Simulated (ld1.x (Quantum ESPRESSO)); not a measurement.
**Configuration tests for erbium (ultrasoft)**

* Element: Er (Z = 68)
* Generator: ld1.x (Quantum ESPRESSO) 7.5
* Type: ultrasoft
* Functional: revPBE
* Relativity: scalar-relativistic
* Frozen core: [Kr] 4d10
* Valence charge: 22
* Reference configuration: 4f12 5s2 5p6 5d0 6s0 6p0 (charge +2)
* Partial waves: 5s (bound): rcut 1.70, rcutus 1.80 bohr; 6s (bound, empty): rcut 1.70, rcutus 1.80 bohr; 5p (bound): rcut 2.15, rcutus 2.45 bohr; 6p (bound, empty): rcut 2.15, rcutus 2.45 bohr; 5d (bound, empty): rcut 2.05, rcutus 2.85 bohr; 5d channel at -0.6 Ry: rcut 2.05, rcutus 2.85 bohr; 4f (bound): rcut 0.85, rcutus 0.90 bohr; 4f channel at 0.3 Ry: rcut 0.85, rcutus 0.90 bohr
* Local potential: all-electron potential smoothed inside 1.70 bohr (lloc = -1)
* Core correction: Bessel-smoothed model core inside 0.45 bohr
* Augmentation charge: PSQ, inside the norm-conserving radii

Energies are relative to the spin-unpolarised reference configuration 4f12 5s2 5p6 5d0 6s0 6p0; without spin polarisation the order of configurations can differ from experiment. Not all tests gave a result: test run stopped at test 5 of 7 (negative rho).

Its overlap operator is not positive definite in a basis up to 400 Ry (lowest eigenvalue p -0.22), so the file is unfit for use: the generalised eigenproblem breaks down once the basis is large enough, and its test numbers describe a broken file.

| valence configuration | charge | ΔE all-electron (eV) | error AE − PS (meV) |
| --- | --- | --- | --- |
| 4f12 5s2 5p6 5d0 6s2 6p0 | 0 | -18.119 | +6.5 |
| 4f12 5s2 5p6 5d0 6s1 6p0 | +1 | -11.826 | +4.4 |
| 4f11 5s2 5p6 5d0 6s0 6p0 | +3 | 26.141 | +94 |
| 4f11 5s2 5p6 5d1 6s1 6p0 | +1 | -6.334 | -50 |

The ghost test of this file was not conclusive.

Run time: the run behind this needed 3.6 s of wall time on one thread (processor not recorded).
